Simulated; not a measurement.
The numbers below are computed, except where a source is named.
Cn+, 111 electrons, occupied as [Hg] 5f14 6p(1/2: 2, 3/2: 3) 6d10 7s2 (not the ground configuration).

Code: a radial shooting solver on a logarithmic mesh with Libxc functionals. Model: Dirac Kohn-Sham, relativistic LDA (MacDonald-Vosko exchange, VWN5 correlation), spin-unpolarised, spherical densities, finite nucleus; Fermi nuclear charge, rms radius 6.07 fm (estimated from 0.836 A^(1/3) + 0.57 fm).

Energy parts (hartree):
total: -47181.3388
kinetic: 66863.1991
electron-nucleus: -130330.2720
Hartree: 16814.3469
exchange-correlation: -528.6129

Orbitals (lengths in bohr, moments of r in powers of bohr):
\begin{tabular}{lrrrrr}
orbital & occ. & eigenvalue (hartree) & <r^4> & <r> & small-component weight \\ \hline
1s1/2 & 2 & -6967.686 & 6.397e-08 & 0.009891 & 2.04e-01 \\
2s1/2 & 2 & -1416.069 & 7.668e-06 & 0.04054 & 5.04e-02 \\
2p1/2 & 2 & -1380.268 & 3.993e-06 & 0.03147 & 5.10e-02 \\
2p3/2 & 4 & -989.9145 & 0.00001188 & 0.04477 & 3.86e-02 \\
3s1/2 & 2 & -379.7896 & 0.0002758 & 0.1073 & 1.77e-02 \\
3p1/2 & 2 & -362.1906 & 0.0002218 & 0.09917 & 1.78e-02 \\
3p3/2 & 4 & -267.6945 & 0.0004863 & 0.1229 & 1.41e-02 \\
3d3/2 & 4 & -240.0865 & 0.0002915 & 0.1046 & 1.40e-02 \\
3d5/2 & 6 & -223.7887 & 0.0003558 & 0.1111 & 1.33e-02 \\
4s1/2 & 2 & -108.5623 & 0.005174 & 0.2303 & 6.92e-03 \\
4p1/2 & 2 & -99.91523 & 0.004969 & 0.2256 & 6.85e-03 \\
4p3/2 & 4 & -72.97831 & 0.009766 & 0.2689 & 5.41e-03 \\
4d3/2 & 4 & -59.50531 & 0.009215 & 0.2600 & 5.19e-03 \\
4d5/2 & 6 & -55.11820 & 0.01084 & 0.2716 & 4.89e-03 \\
4f5/2 & 6 & -37.33140 & 0.008845 & 0.2505 & 4.54e-03 \\
4f7/2 & 8 & -36.03519 & 0.009540 & 0.2559 & 4.42e-03 \\
5s1/2 & 2 & -28.34146 & 0.07480 & 0.4552 & 2.63e-03 \\
5p1/2 & 2 & -24.46468 & 0.08148 & 0.4623 & 2.52e-03 \\
5p3/2 & 4 & -16.72013 & 0.1597 & 0.5478 & 1.93e-03 \\
5d3/2 & 4 & -11.06836 & 0.2110 & 0.5788 & 1.69e-03 \\
5d5/2 & 6 & -9.96368 & 0.2510 & 0.6045 & 1.58e-03 \\
6s1/2 & 2 & -5.40193 & 1.308 & 0.9315 & 7.77e-04 \\
6p1/2 & 2 & -4.00435 & 1.743 & 0.9933 & 6.84e-04 \\
5f5/2 & 6 & -3.27797 & 0.5450 & 0.7014 & 1.15e-03 \\
5f7/2 & 8 & -3.04486 & 0.6021 & 0.7182 & 1.10e-03 \\
6p3/2 & 3 & -2.38830 & 4.090 & 1.223 & 4.60e-04 \\
6d3/2 & 4 & -0.80134 & 14.08 & 1.590 & 2.69e-04 \\
7s1/2 & 2 & -0.69585 & 53.26 & 2.305 & 1.25e-04 \\
6d5/2 & 6 & -0.67112 & 19.35 & 1.711 & 2.32e-04 \\
\end{tabular}

The highest occupied level is 6d5/2 at -18.262 eV. Summed over all electrons, <r^2> = 70.23 bohr^2, which gives a Langevin (diamagnetic) susceptibility term of -55.6 x 10^-6 cm^3/mol. The electron density at the nucleus is 3.418e+07 e/bohr^3. The density falls to 0.001 e/bohr^3 at r = 4.02 bohr.

Time and hardware: the calculation behind this took 0.47 s of wall time on one thread (processor not recorded).
